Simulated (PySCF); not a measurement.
C2H8AlBCl2O.
SMILES: `C[O+]([AlH3-])CB(Cl)Cl`

The closed-shell SCF was solved with PySCF and density fitting under several settings on one GFN2-xTB geometry (grid level 2 and gas phase unless stated).

| settings | basis functions | SCF cycles | E (Eh) | HOMO (eV) | LUMO (eV) | dipole (D) |
| --- | --- | --- | --- | --- | --- | --- |
| PBE0/pcSseg-1 | 180 | 13 | -1343.2709 | -7.02 | -1.91 | 5.16 |
| PBE0/def2-SVPD | 225 | 13 | -1342.8689 | -7.00 | -1.94 | 4.92 |

Estimate the rows for these settings: (1) OPBE/pcSseg-1, damping 0.2 at the start, DIIS from the seventh cycle, energy threshold 1e-11 Eh; (2) PBE0/pcSseg-0, grid level 4.

| settings | basis functions | SCF cycles | E (Eh) | HOMO (eV) | LUMO (eV) | dipole (D) |
| --- | --- | --- | --- | --- | --- | --- |
| OPBE/pcSseg-1, damping 0.2 at the start, DIIS from the seventh cycle, energy threshold 1e-11 Eh | 180 | 22 | -1343.7044 | -5.71 | -2.72 | 5.06 |
| PBE0/pcSseg-0, grid level 4 | 91 | 12 | -1341.5964 | -7.11 | -2.13 | 5.83 |

Over all rows, what range does the HOMO–LUMO gap span?

From 2.99 eV (OPBE/pcSseg-1, damping 0.2 at the start, DIIS from the seventh cycle, energy threshold 1e-11 Eh) to 5.11 eV (PBE0/pcSseg-1). The functional of the narrowest has no exact exchange, that of the widest 25 % exact exchange.

And the dipole moment?

From 4.92 D (PBE0/def2-SVPD) to 5.83 D (PBE0/pcSseg-0, grid level 4); the largest is 1.18 times the smallest, and the median is 5.11 D.

Compare two rows with the functional PBE0: PBE0/pcSseg-1 and PBE0/def2-SVPD. Which energy is lower, and by how much?

PBE0/pcSseg-1 (180 functions) lies 0.4020 Eh or 252 kcal/mol below PBE0/def2-SVPD (225 functions). The smaller set gives the lower energy; the two sets aren't nested, so the variational bound doesn't order them by size.

Cycle counts include a coarse-grid stage where the run had one.

The values belong to the conformer `[CH3:1][O+:2]([AlH3-:3])[CH2:4][B:5]([Cl:6])[Cl:7]`: C1–O2–C4–B5 -92°, O2–C4–B5–Cl6 162°.

Wall-clock times with 15 atoms in the input: PBE0/pcSseg-0 NMR shielding, 18 s; TDDFT PBE0/def2-SVPD, 33 s; OPBE/pcSseg-1 NMR shielding, 48 s; PBE0/pcSseg-1 NMR shielding, 49 s. They ran on one thread of Arm Neoverse N1 or Arm Neoverse V1. The times give a sense of scale, and aren't a controlled comparison. The hosts were shared with other jobs, which can slow a run.
